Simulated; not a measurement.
Pu4+, 90 electrons, occupied as [Rn] 5f4.

All-electron calculation, Dirac Kohn-Sham, LDA (Slater exchange, Perdew-Wang correlation), spin-unpolarised, spherical densities, finite nucleus; open shells fill j = l - 1/2 first; Fermi nuclear charge, rms radius 5.8948 fm. Program: a radial shooting solver on a logarithmic mesh with Libxc functionals.

Energy parts (eV):
total: -806880.10
kinetic: 997919.83
electron-nucleus: -2088152.25
Hartree: 296463.52
exchange-correlation: -13111.21

Orbitals (lengths in bohr, moments of r in powers of bohr; <r^-3> diverges for s and p1/2):
| orbital | occ. | eigenvalue (eV) | <r^4> | <r> | <r^-3> | <1/r> |
|---|---|---|---|---|---|---|
| 1s1/2 | 2 | -121823.6 | 1.754e-07 | 0.01324 | - | 127.2 |
| 2s1/2 | 2 | -22976.70 | 0.00002352 | 0.05473 | - | 32.32 |
| 2p1/2 | 2 | -22207.06 | 0.00001332 | 0.04414 | - | 32.33 |
| 2p3/2 | 4 | -17950.78 | 0.00002607 | 0.05465 | 38200 | 23.36 |
| 3s1/2 | 2 | -5871.887 | 0.0008357 | 0.1426 | - | 11.74 |
| 3p1/2 | 2 | -5514.314 | 0.0007038 | 0.1337 | - | 11.66 |
| 3p3/2 | 4 | -4528.267 | 0.001147 | 0.1526 | 9559 | 9.283 |
| 3d3/2 | 4 | -3953.517 | 0.0007216 | 0.1314 | 1706 | 9.190 |
| 3d5/2 | 6 | -3755.640 | 0.0008290 | 0.1369 | 1296 | 8.721 |
| 4s1/2 | 2 | -1545.178 | 0.01679 | 0.3094 | - | 5.038 |
| 4p1/2 | 2 | -1381.762 | 0.01695 | 0.3071 | - | 4.934 |
| 4p3/2 | 4 | -1121.585 | 0.02639 | 0.3442 | 2552 | 4.113 |
| 4d3/2 | 4 | -859.1565 | 0.02731 | 0.3399 | 429.6 | 3.938 |
| 4d5/2 | 6 | -811.5999 | 0.03082 | 0.3510 | 317.3 | 3.772 |
| 4f5/2 | 6 | -466.0165 | 0.03158 | 0.3379 | 79.43 | 3.516 |
| 4f7/2 | 8 | -453.3858 | 0.03347 | 0.3433 | 74.13 | 3.454 |
| 5s1/2 | 2 | -379.0641 | 0.2930 | 0.6395 | - | 2.257 |
| 5p1/2 | 2 | -314.1320 | 0.3471 | 0.6628 | - | 2.148 |
| 5p3/2 | 4 | -250.3551 | 0.5452 | 0.7421 | 623.3 | 1.841 |
| 5d3/2 | 4 | -154.5213 | 0.8920 | 0.8240 | 87.87 | 1.622 |
| 5d5/2 | 6 | -144.9702 | 1.018 | 0.8515 | 63.94 | 1.559 |
| 5f5/2 | 4 | -43.5458 | 5.821 | 1.220 | 8.169 | 1.075 |
| 5f7/2 | 0 | -42.3085 | 6.351 | 1.246 | 7.474 | 1.052 |
| 6s1/2 | 2 | -89.2567 | 6.400 | 1.382 | - | 0.9692 |
| 6p1/2 | 2 | -69.5225 | 9.597 | 1.520 | - | 0.8714 |
| 6p3/2 | 4 | -58.0328 | 15.68 | 1.721 | 109.7 | 0.7511 |

The highest occupied level is 5f5/2 at -43.546 eV. The electron density at the nucleus is 7.213e+06 e/bohr^3. Summed over all electrons, <r^2> = 46.82 bohr^2, which gives a Langevin (diamagnetic) susceptibility term of -37.1 x 10^-6 cm^3/mol.

The calculation behind this took 0.22 s on one thread (processor not recorded).
